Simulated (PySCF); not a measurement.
Zero-point energy (kcal/mol) of eight silicon and germanium compounds: PBE-D3(BJ) beside PBE0-D3(BJ), computed with PySCF for isolated molecules in the bases named; differences from unrounded values. The eight are the first of their class met in an unordered collection, after screening for sound electronic states; none was chosen by its value. Each level has its own optimised geometry.

| molecule | basis | PBE0-D3(BJ) | PBE-D3(BJ) | difference |
|---|---|---|---|---|
| CH₇ClN₂Si, SMILES NC[Si@@H](N)Cl | def2-SVP | 57.93 | 56.03 | -1.91 |
| C₃H₁₄Si₃, SMILES C[C@H](C[SiH3])[SiH2][SiH3] | def2-SVP | 94.29 | 91.28 | -3.00 |
| C₂H₇NOSi, SMILES C(O)/C=N/[SiH3] | def2-SVP | 55.87 | 53.76 | -2.11 |
| ClH5SSi2, SMILES [SiH3]S[SiH2]Cl | def2-SVP | 29.27 | 28.24 | -1.03 |
| C2H4FNOSi, SMILES C[Si@@H](F)OC#N | def2-SVP | 38.98 | 37.61 | -1.38 |
| C2H4ClFOSi, SMILES O=CC[Si@@H](F)Cl | def2-SVP | 38.02 | 36.62 | -1.40 |
| Ge(H)(Cl)2(Me) (CH4Cl2Ge), SMILES [Cl][GeH]([CH3])[Cl] | def2-SVP | 29.85 | 28.84 | -1.02 |
| CH₈FNSi₂, SMILES NC[SiH2][SiH2]F | def2-SVP | 57.83 | 55.87 | -1.95 |

PBE-D3(BJ) lies below PBE0-D3(BJ) in 8 and above it in 0 of the eight; the mean signed difference is -1.73 and the largest -3.00 kcal/mol.
